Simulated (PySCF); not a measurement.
# [C2H12Si4]+: g tensor and hyperfine couplings

Species: C₂H₁₂Si₄ (charge +1 and doublet state).
SMILES with atom numbers: `[CH2+:1][CH:2][SiH2:3][SiH2:4][SiH2:5][SiH3:6]` (hydrogens: H7, H8 on C1; H9 on C2; H10, H11 on Si3; H12, H13 on Si4; H14, H15 on Si5; H16, H17, H18 on Si6)

Geometry (GFN2-xTB, Å), atoms numbered from 1 in this order:
```xyz
18
C2H12Si4 angstrom
C      3.7275    0.6418    0.2237
C      2.5474    0.1570    0.5914
Si     1.7073   -1.3121   -0.2166
Si    -0.1725   -0.3095   -1.3762
Si    -1.9216   -0.1922    0.2555
Si    -3.7927    0.8768   -0.7415
H      4.2869    0.2304   -0.6007
H      4.1928    1.4676    0.7386
H      2.0403    0.6155    1.4327
H      2.5299   -1.9669   -1.2309
H      1.1489   -2.2518    0.7562
H      0.1397    1.0177   -1.9156
H     -0.5605   -1.0866   -2.5562
H     -2.1494   -1.5675    0.7150
H     -1.3521    0.4775    1.4320
H     -4.9032    0.7819    0.2003
H     -4.0713    0.1648   -1.9866
H     -3.4060    2.2619   -0.9978
```

The hyperfine couplings belong to this conformer and change with its torsions.

Theory: UKS B3LYP, pcH-1 on C H Si, non-relativistic, mean-field spin-orbit, GIAO in PySCF. The structure is a single GFN2-xTB conformer in the gas phase; no vibrational or solvent corrections. The geometry wasn't refined by DFT: couplings that depend on bond lengths, twists or pyramidal angles can differ widely from those at the functional's own minimum, by a factor of two or more for some ions and for spin on atoms past the first row. No stability test was run, so a lower SCF solution isn't excluded.

```
g1, g2, g3        : 2.00329, 2.00927, 2.01913
g_iso             : 2.01056
Form of g         : rhombic: the two nearest values differ by 38 % of g3 − g1
⟨S²⟩              : 0.7559 (exact 0.7500)
α and β electrons : 40, 39
Total energy      : -1241.12070 Eh
Basis functions   : 310
```

Isotropic coupling and dipolar principal values T1 to T3, in MHz:

```tsv
atom	isotope	a_iso	of which spin–orbit	T1	T2	T3	Mulliken spin population
C1	13C	12.3	-0.1	-14.5	-13.7	28.2	0.18
C2	13C	7.1	0.1	-10.3	-6.1	16.4	0.05
Si3	29Si	-6.2	-0.1	-50.5	24.6	25.9	0.16
Si4	29Si	18.4	-0.4	-90.7	41.8	49.0	0.31
Si5	29Si	17.1	-0.3	-58.4	26.7	31.8	0.19
Si6	29Si	-17.8	-0.1	-30.6	14.3	16.3	0.10
H7	1H	-6.0	0.0	-5.7	-2.4	8.1	-0.01
H8	1H	-0.8	0.0	-7.0	-2.1	9.0	0.00
H9	1H	-1.2	0.0	-4.3	-0.2	4.5	0.00
H10	1H	63.2	0.0	-3.4	-0.3	3.7	0.03
H11	1H	11.6	0.0	-3.3	-0.3	3.7	0.01
H12	1H	-14.9	0.0	-5.3	0.1	5.2	-0.01
H13	1H	-4.4	0.0	-5.7	0.4	5.4	-0.01
H14	1H	-9.1	0.0	-4.0	0.5	3.5	-0.01
H15	1H	-9.4	0.0	-4.0	0.6	3.4	-0.01
H16	1H	68.4	0.0	-2.5	-0.2	2.7	0.03
H17	1H	-3.5	0.0	-2.2	-0.2	2.4	0.00
H18	1H	1.9	0.0	-2.2	0.0	2.2	0.00
```

Largest spin populations (Mulliken): Si4 (+0.31), Si5 (+0.19), C1 (+0.18) and Si3 (+0.16). Four atoms exceed +0.15.

C2, the radical centre as drawn in `[CH2+][CH][SiH2][SiH2][SiH2][SiH3]`, holds a spin population of +0.05 out of 1.

Under fast tumbling the dipolar parts average out, and these isotropic splittings remain: 2 × 1H (H10/H11, I = 1/2, 3 lines) with 1.33 mT, 3 × 1H (H16/H17/H18, I = 1/2, 4 lines) with 0.79 mT, 2 × 1H (H12/H13, I = 1/2, 3 lines) with 0.34 mT, 2 × 1H (H14/H15, I = 1/2, 3 lines) with 0.33 mT, 1 × 1H (H7, I = 1/2, 2 lines) with 0.21 mT and 1 × 1H (H9, I = 1/2, 2 lines) with 0.04 mT.

Means are taken over nuclei equivalent by connectivity, which assumes that they swap fast. H7 and H8 aren't averaged: C1 is flat or nearly so (angle sum 360°), and its turn about the short C1–C2 bond (1.33 Å) is taken as slow. The three 1H nuclei of mean +22.2 MHz run from -3.5 to 68.4 MHz in the frozen geometry. The 1H value of +37.4 MHz is a mean of couplings from 11.6 to 63.2 MHz in this one geometry, not an average over conformers. The 1H value of -9.6 MHz is a mean of couplings from -14.9 to -4.4 MHz in this one geometry, not an average over conformers.

The 29Si coupling of Si4 (18.4 MHz) shows only in satellite lines or after enrichment, since that isotope makes up about 4.7 % of natural silicon.

The 13C coupling of C1 (12.3 MHz) shows only in satellite lines or after enrichment, since that isotope makes up about 1.07 % of natural carbon.

β density exceeds α density at some nuclei, such as Si4 (-0.0211), Si5 (-0.0196) and H14/H15 (-0.0021), spin density in bohr⁻³. In a single determinant that takes different orbitals for the two spins, that is spin polarisation.

Time: 2.2 min of wall time (grids of density and orbitals included); peak memory 1.1 GiB. Hardware: Arm Neoverse V1, one thread, shared host with 32 logical CPUs at a one-minute load of 20.
